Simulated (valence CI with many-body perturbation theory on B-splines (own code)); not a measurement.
# Lv100+: key properties

Level of theory: relativistic CI+MBPT: six valence electrons over a frozen Dirac-Fock core [Ne], a basis of 9 s, 9 p, 8 d, 6 f, 3 g, 1 h functions for each j, with the one-electron correlation potential Σ1, the two-electron term Σ2, the three-electron term Σ3, Breit, model QED; selected CI, second order for the rest, scaled by the run's own slope (own B-spline code, finite nucleus).

No measured spectrum was set against this ion. As an estimate, large intervals hold to a few tenths of a per cent, small ones and those within an open d or f shell to about a per cent. Among the levels kept, up to 1800 cm⁻¹ of a level comes from second order outside the variational space, and about a tenth of that is noise between levels of different J, which matters for small intervals. The start configuration was taken from a lighter ion of the sequence.

Levels are named by their leading jj configuration (3d3/2^4 stands for four electrons in 3d with j = 3/2), which in mixed levels can hold well under half, so a name can repeat and another be missing.

Rates and lifetimes use the calculated energies. Strong lines usually hold to 10 to 20 %, long lifetimes can be off by a factor of two.

What is the ground level?

(3s^2 3p1/2^2 3p3/2^2) J=2, composition 67 % 3s²3p⁴ ³P + 33 % 3s²3p⁴ ¹D, g = 1.299.

Where does the other parity begin?

At (3s^2 3p1/2^2 3p3/2 3d3/2) J=2, 31.32 Ry.

What is the ionisation energy?

17274 eV.

Among levels below 337.28 Ry, which E1 lines absorb most strongly from the ground level?

to (3s^2 3p1/2 3p3/2^2 3d3/2) J=2 at 0.2994 nm, f = 0.522; to (3s^2 3p1/2 3p3/2^2 3d3/2) J=3 at 0.3008 nm, f = 0.464; to (3s^2 3p1/2 3p3/2^2 3d3/2) J=1 at 0.2984 nm, f = 0.254.

Name the longest-lived excited levels whose lifetime is computed, and their main decay.

(3s^2 3p1/2^2 3p3/2 3d3/2) J=0 at 32.65 Ry lives 30.8 ms, mostly by M1 to (3s^2 3p1/2^2 3p3/2 3d3/2) J=1; (3s^2 3p1/2^2 3p3/2^2) J=0 at 2.65 Ry lives 28.4 ms, mostly by E2 to (3s^2 3p1/2^2 3p3/2^2) J=2; (3s^2 3p1/2^2 3p3/2 3d5/2) J=4 at 78.06 Ry lives 748 ps, mostly by M1 to (3s^2 3p1/2^2 3p3/2 3d3/2) J=3.

Run time: the run behind this took 7.2 min of wall time on one thread of Intel Xeon at 2.3 GHz. The host was shared with other jobs, which can slow a run.
